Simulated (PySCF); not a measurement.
## Computed vibrations of [Ta(NC)4]−

[Ta(NC)4]− (triplet). PySCF 2.14.0, UKS B3LYP, Ta def2-SVP with ECP60, N def2-SVP, C def2-SVP; non-relativistic Hamiltonian with scalar-relativistic core potentials where named; density fitting; no spin-orbit coupling. Central differences of gradients.

```xyz
9

Ta    0.0000    0.0000    0.0000
N     1.1865    1.1865    1.1865
C     1.8724    1.8724    1.8724
N    -1.1865   -1.1865    1.1865
C    -1.8724   -1.8724    1.8724
N     1.1865   -1.1865   -1.1865
C     1.8724   -1.8724   -1.8724
N    -1.1865    1.1865   -1.1865
C    -1.8724    1.8724   -1.8724
```

Run from Python with OMP_NUM_THREADS=4. Where DIIS fails, smearing, a level shift and second-order steps follow.
It took 34 s on 4 threads of AMD EPYC 9R45 96-Core Processor (Zen 5), on a shared host.

Task: What are the harmonic wavenumbers and infrared intensities?

Result: Modes are labelled in Td; negative numbers are unstable modes, those under 60 cm⁻¹ near the noise; a finer grid moves soft modes by up to 10 cm⁻¹.
```tsv
cm⁻¹	km/mol	symmetry
50	0.0	e
50	0.0	e
76	23.7	t2
76	23.7	t2
76	23.7	t2
219	0.0	t1
219	0.0	t1
219	0.0	t1
252	0.0	e
252	0.0	e
265	2.9	t2
265	2.9	t2
265	2.9	t2
420	0.0	a1
437	69.5	t2
437	69.5	t2
437	69.5	t2
2064	85.8	t2
2064	85.8	t2
2064	85.8	t2
2076	0.0	a1
```

Task: Is this a minimum?

Result: Yes, within the noise of the softest modes. Ideal gas at 298.15 K and 1 bar: S = 457.8 J/(mol K), Cp = 157.3 J/(mol K), H − H(0 K) = 33.8 kJ/mol (rigid rotor, harmonic modes, spin degeneracy alone; the modes under 60 cm⁻¹ make these uncertain).

Open shells may have lower solutions than the one found.
